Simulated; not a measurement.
Reactions of `C[O][SnH]([Cl])[S]C`.

Calculated with an electronic-structure code (gas phase, PBE0-D4/def2-TZVP geometries, no zero-point term in ΔE). CCSD(T)/CBS is the MP2 limit (def2-TZVPP, def2-QZVPP) plus CCSD(T) − MP2 in def2-TZVPP, frozen cores. This one scheme is used for every species. DFT in def2-TZVPP. def2 core potentials past Kr. For Ge, Sn outer-core shells are correlated without core-valence functions, which leaves a few kJ/mol of doubt a bond. Scalar relativity is left out up to krypton. One conformer a species, not always the lowest.

```csv
reaction,r2SCAN-D4 (eV),CCSD(T)/CBS(def2) (eV)
`C[O][SnH]([Cl])[S]C` + `[CH3][Ge][NH2]` → `C[CH2][Ge][NH2]` + `C[O][SnH]([SH])[Cl]`,-0.01,-0.03
`C[O][SnH]([Cl])[S]C` + `CC#CO` → `CC#COC` + `C[O][SnH]([SH])[Cl]`,0.25,0.29
`C[O][SnH]([Cl])[S]C` + `CBF` → `C[S][SnH]([F])[Cl]` + `CBOC`,-0.39,-0.34
`C[O][SnH]([Cl])[S]C` + HCl → `C[O][SnH]([Cl])[Cl]` + CH₃SH,-0.30,-0.27
`C[O][SnH]([Cl])[S]C` + `[SiH3][O][Sn][Cl]` → `C[O][SnH]([Cl])[Cl]` + `C[S][Sn][O][SiH3]`,0.12,0.16
```

Largest T1 diagnostic: 0.016, for `C[S][Sn][O][SiH3]`.

Wall times of runs on species here: PBE0-D4/def2-TZVP vibrational analysis (11 runs), 1.5 s to 3.1 min each. They ran on 2 to 4 threads of various AMD EPYC, Arm Neoverse and Intel Xeon processors (where recorded). Some shared hosts; development build.
